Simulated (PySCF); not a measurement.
Species: C₈H₁₄OS.
Geometry (GFN2-xTB, Å), atoms numbered from 1 in this order:
```xyz
24
C8H14OS angstrom
C     -2.1036    0.8716   -0.7208
C     -1.5262    0.2081    0.5276
C     -2.2761   -1.0886    0.8300
C     -0.0272   -0.0766    0.4004
C      0.8278    1.1138    0.0112
C      2.2885    0.8751    0.3799
C      2.8089   -0.4463   -0.0851
C      2.0874   -1.4368   -0.5755
S      0.2934   -1.3978   -0.8754
O      0.1469   -0.7713   -2.1963
H     -3.1823    0.9716   -0.6222
H     -1.8901    0.2743   -1.6023
H     -1.6833    1.8632   -0.8676
H     -1.6581    0.8918    1.3782
H     -1.8475   -1.5946    1.6929
H     -3.3221   -0.8790    1.0410
H     -2.2263   -1.7587   -0.0256
H      0.3281   -0.5266    1.3317
H      0.4703    2.0224    0.5020
H      0.7404    1.2537   -1.0700
H      2.4098    0.9201    1.4689
H      2.9135    1.6674   -0.0408
H      3.8813   -0.5731    0.0223
H      2.5349   -2.3641   -0.8971
```

Computed with PBE0/pcSseg-1 in PySCF (dipole) on a GFN2-xTB geometry, gas phase.

Take the most abundant isotopes and a rigid rotor. The values belong to one conformer with, in the numbering `[CH3:1][CH:2]([CH3:3])[C@@H:4]1[CH2:5][CH2:6][CH:7]=[CH:8][S@@:9]1=[O:10]`, C1–C2–C4–C5 53°, C2–C4–C5–C6 160°, C4–C5–C6–C7 49°, C5–C6–C7–C8 -11°, C7–C8–S9–O10 84°.

Problem. Give the principal moments of inertia and the rotational constants in cm⁻¹.

Solution. Ia = 278.97, Ib = 531.03, Ic = 619.63 u·Å²; 505379 MHz·u·Å²/I gives 1812, 951.7 and 815.6 MHz, that is A = 0.06043, B = 0.03175, C = 0.02721 cm⁻¹.

Problem. Classify the top.

Solution. An asymmetric top. Ray's parameter κ = (2B − A − C)/(A − C) = -0.727; −1 is the prolate and +1 the oblate limit.

Problem. Is it planar, by Δ = Ic − Ia − Ib?

Solution. Not planar: Δ = Ic − Ia − Ib = -190.36 u·Å². For a rigid frame Δ = −2 Σ m c², so Σ m c² = 95.18 u·Å² lies off the ab plane: 22.13 from hydrogen and 73.05 from heavier atoms. The atom farthest from that plane is 2.29 Å away.

Problem. Give the other two planar moments, Paa and Pbb, and the rms extents of the mass along the axes.

Solution. Paa = Σ m a² = (Ib + Ic − Ia)/2 = 435.85 and Pbb = Σ m b² = (Ia + Ic − Ib)/2 = 183.78 u·Å². With the mass M = 158.08 u, the rms extents √(P/M) along a, b and c are 1.66, 1.08, 0.78 Å.

Problem. Which lines would a microwave search look for?

Solution. The dipole components are |μa| = 0.97 D, |μb| = 2.72 D, |μc| = 2.64 D. Intensities carry the squares of the components, which stand as 0.13 : 1.00 : 0.94 (a : b : c). Some lines, for components of 0.1 D or more:

```tsv
type	branch	J(Ka,Kc)	MHz	lower level (cm⁻¹)
a	Q	3(1,2) ← 3(1,3)	815	0.371
b	Q	1(1,0) ← 1(0,1)	996	0.059
b	Q	3(1,2) ← 3(0,3)	1400	0.351
a	R	1(0,1) ← 0(0,0)	1767	0.000
c	Q	2(2,1) ← 2(1,1)	2580	0.215
b	R	2(0,2) ← 1(1,1)	2660	0.088
b	R	2(1,2) ← 1(0,1)	4258	0.059
a	R	3(2,1) ← 2(2,0)	5360	0.301
a	R	3(1,2) ← 2(1,1)	5496	0.215
b	R	2(2,1) ← 1(1,0)	6250	0.092
c	R	2(2,0) ← 1(1,0)	6265	0.092
b	R	3(2,2) ← 2(1,1)	7882	0.215
b	R	3(3,0) ← 2(2,1)	9952	0.301
```

Problem. Estimate the classical rotational partition function at 100 K, 200 K and 298.15 K.

Solution. Point group C1, symmetry number σ = 1; q = (√π/σ)·√((kT/h)³/(ABC)), k/h = 20836.6 MHz/K: 142000 at 100 K, 402000 at 200 K, 732000 at 298.15 K.

Whether it is a minimum is left open (no frequencies). No vibrational averaging or centrifugal distortion is included, and the geometry carries the error of its method. A rigid rotor knows nothing of internal rotation, which can split or shift real lines.

The PBE0/pcSseg-1 NMR shielding run behind this (24 atoms in its input) took 65 s on one thread (processor not recorded).
